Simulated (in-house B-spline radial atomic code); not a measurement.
# How G0W0 and RPA depend on the start: the copernicium ion Cn⁷⁺

Configuration [Rn] 5f14 6d5, highest spin. Computed with a B-spline radial code for spherical atoms: all electrons, scalar-relativistic (spin-free one-electron X2C), finite nucleus, each spin shell either full or empty, empty states to l = 9 with an (l + 1/2)⁻⁴ tail; G0W0 by contour deformation at full frequency.

The configuration is carried over from the isoelectronic series.

Without the two-electron picture change, the correlation of inner shells comes somewhat too large for so heavy an element.

```csv
start,mean-field 6d up (eV),G0W0 (eV),QP weight,RPA correlation (Eh)
Hartree-Fock,-103.91,-104.70,0.978,-9.8968
LDA VWN5,-96.48,-104.27,0.832,-10.424
PBE,-96.34,-104.25,0.840,-10.419
PBE0,-98.50,-104.52,0.957,-10.279
r2SCAN,-96.94,-104.40,0.911,-10.322
HSE06,-98.03,-104.51,0.951,-10.286
B3LYP (VWN-RPA),-97.86,?,?,?
SCAN,-97.20,-104.50,0.927,-10.346
TPSS,-96.36,-104.31,0.868,-10.4
BHandHLYP,-100.25,-104.64,0.969,-10.147
CAM-B3LYP,-99.71,-104.67,0.967,-10.266
LC-wPBE,-101.26,?,?,?
wB97X,-100.68,-104.53,0.971,-10.252
PBEsol,-96.38,-104.25,0.843,-10.421
BLYP,-95.94,-104.19,0.776,-10.42
r2SCAN0,-98.94,-104.55,0.962,-10.211
```

**Question.** What G0W0 level, weight and RPA correlation energy follow from the LC-wPBE start?

**Answer.** G0W0 level -104.66 eV, weight 0.971, RPA correlation -10.293 hartree.

**Question.** What G0W0 level, weight and RPA correlation energy follow from the B3LYP (VWN-RPA) start?

**Answer.** G0W0 level -104.56 eV, weight 0.949, RPA correlation -10.308 hartree.

**Question.** How much of the dependence on the start does G0W0 remove?

**Answer.** The mean-field levels span 7.97 eV and the G0W0 levels 0.508 eV.

Run times: 15 timed runs behind this needed 17 to 23 s of wall time each (median 21 s), on one thread (processor not recorded).
